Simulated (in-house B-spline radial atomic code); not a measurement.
The numbers below are computed, except where a source is named.
Extrapolating the RPA correlation energy in partial waves: Cn6+

All-electron RPA on PBE orbitals from a B-spline radial code for spherical atoms, scalar-relativistic (spin-free one-electron X2C), finite nucleus, configuration [Rn] 5f14 6d5 7s1, highest spin. The configuration is carried over from the isoelectronic series. Without the two-electron picture change, the correlation of inner shells comes somewhat too large for so heavy an element. With empty states up to angular momentum L the sums are:

```json
{"L": "5", "E_c(L) (hartree)": "-8.699498"}
{"L": "6", "E_c(L) (hartree)": "-9.398180"}
{"L": "7", "E_c(L) (hartree)": "-9.779069"}
{"L": "8", "E_c(L) (hartree)": "-10.000420"}
```

For large l each further wave adds A/(l + 1/2)⁴, because the basis must build the cusp where two electrons meet.

(1) Estimate the limit from L = 7 and L = 8.

(2) How good is the estimate?

## Answers

(1) Wave 8 adds -0.221351, against a sum of (l + 1/2)⁻⁴ of 1.91569e-04, so A = -1155.5. The sum over l > 8 is ζ(4, 9.5) = 4.5445e-04, close to 1/(3 × 9³) = 4.5725e-04. The tail is -0.525107 and the limit -10.52553 hartree.

(2) A run to L = 11 sums to -10.26659 and extrapolates to -10.44256 hartree, 20.14 millihartree from the run before, so it has not settled and is itself too deep. The estimate differs from that by -82.97 millihartree, while the bare sum at L = 8 misses 442.1 millihartree (4.2 %).

Timing: 7 timed runs behind this needed 6.9 to 14 s of wall time each (median 11 s), on one thread (processor not recorded).
